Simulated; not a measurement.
Md VI, configuration [Rn] 5f10. Calculated with a radial shooting solver on a logarithmic mesh with Libxc functionals: scalar-relativistic Kohn-Sham, PBE, spin-unpolarised, spherical densities, point nucleus.

Radial electron density D(r) = 4 pi r^2 rho(r):

r (bohr),D(r) (e/bohr)
0.0004958,16.19
0.0006613,23.07
0.000882,32.49
0.001186,45.45
0.001582,61.69
0.002109,81.45
0.002813,103.6
0.003752,125.7
0.005045,143.6
0.006729,151.2
0.008975,146.5
0.01197,134.9
0.01597,131.1
0.02129,150.7
0.02863,188.2
0.03818,204.1
0.05093,179.4
0.06793,162.5
0.0906,191.5
0.1218,188.2
0.1625,135.6
0.2167,141.2
0.289,139.1
0.3855,76.24
0.5182,53.79
0.6912,47.75
0.9219,29.26
1.23,16.81
1.64,7.457
2.205,1.618
2.941,0.1453
3.922,0.003809

D(r) has 5 maxima, at r = 0.00695, 0.0367, 0.105, 0.252, 0.539 bohr, and minima at 0.0147, 0.0653, 0.182, 0.531 bohr, inside which lie 1.81, 10.74, 30.31, 64.49 electrons.

Run time: the run behind this took 0.2 s of wall time on one thread (processor not recorded).
